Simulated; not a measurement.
Computed with an electronic-structure code on PBE0-D4/def2-TZVP structures; ΔE is electronic, products minus reactants. CCSD(T)/CBS adds triple-zeta CCSD(T) − MP2 to the extrapolated MP2 energy (def2 sets, frozen cores). DFT in def2-TZVPP. B3LYP here is the variant with VWN-RPA as its local correlation; programs differ in this. HSE06 is defined as in plane-wave codes. def2 core potentials past Kr. For I outer-core shells are correlated without core-valence functions, which leaves a few kJ/mol of doubt a bond.

Consider the redistribution: `CB(F)F` + `C[Si](F)(F)I` → `CB(F)I` + `C[Si](F)(F)F`.

```csv
level,ΔE (kJ/mol)
PBE-D4,22.4
B97M-V,16.5
HSE06-D4,22.6
CAM-B3LYP-D4,19.7
B3LYP,17.6
HSE06,21.2
SCS-MP2/def2-QZVPP,11.9
HF/CBS(def2),16.1
```

(1) What does CCSD(T)/CBS give? (Best estimate.)

Largest T1 diagnostic among the species: 0.012.

Results:

(1) Computed: +14.1 kJ/mol. The listed levels differ from it by 8.3, 2.4, 8.5, 5.6, 3.5, 7.1, -2.2, 2.0 kJ/mol.

At CCSD(T), def2-SVP lies +19.1 kJ/mol from the extrapolated value and def2-TZVPP −2.1 kJ/mol. Leaving LDA and LC-ωPBE aside and taking each functional with its dispersion term where it has one, the values, not all of them listed here, spread over 7.4 kJ/mol, from B2PLYP to HSE06-D4.

CCSD(T)/CBS has its own doubt, a few kJ/mol and more with outer-core shells, so smaller differences from it don't rank the levels.

Wall times of runs on species here (7 to 8 atoms): LC-wPBE/def2-TZVPP single point (3 runs), 1.1 to 2.8 s each; PBE0-D4/def2-TZVP vibrational analysis (4 runs), 33 s to 2.4 min each. They ran on 2 to 4 threads of AMD EPYC 9B45 or Arm Neoverse V1 (where recorded). Some hosts were shared with other jobs. The program was a development build.
